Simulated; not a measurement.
CH8AlNOSi can be A, `C[NH][AlH][O][SiH3]`, or B, `C[O][Al]([NH2])[SiH3]`.

Gas-phase electronic energies from the program, PBE0-D4/def2-TZVP geometries. CBS: MP2 limit from def2 TZ/QZ plus the TZ coupled-cluster correction, frozen cores. Functionals use def2-TZVPP. B3LYP here is the variant with VWN-RPA as its local correlation; programs differ in this. One conformer a species, not always the lowest.

**Question.** Which is lower in electronic energy at CCSD(T)/CBS, and by how much? (Estimate.)

**Answer.** Computed: A, by 120.7 kJ/mol.

**Question.** Give E(B) − E(A) in kJ/mol with B3LYP-D4, MP2/def2-TZVPP, CCSD(T)/def2-TZVPP, B3LYP, ωB97M-V, r2SCAN-D4, HF/def2-TZVPP. (Best estimate.)

**Answer.** The calculation gave: B3LYP-D4 118.0, MP2/def2-TZVPP 130.8, CCSD(T)/def2-TZVPP 119.5, B3LYP 116.0, ωB97M-V 122.6, r2SCAN-D4 111.8, HF/def2-TZVPP 140.8. None reverses the order clearly.

Largest T1 diagnostic: 0.013.

From PBE to PBE0 (25 % exact exchange), in def2-TZVPP and without D4, E(B) − E(A) moves by +9.9 kJ/mol. In def2-TZVPP, CCSD(T) changes the Hartree–Fock value by −21.3 kJ/mol (the triples alone add −3.2 kJ/mol) and MP2 changes it by −10.0 kJ/mol.

Wall times of runs on species here (13 atoms): PBE0-D4/def2-TZVPP single point (2 runs), 4.1 to 4.2 s each; CCSD(T)/def2-TZVPP single point (2 runs), 4.2 min each. They ran on 4 threads of Arm Neoverse V1. The hosts were shared with other jobs. The program was a development build.
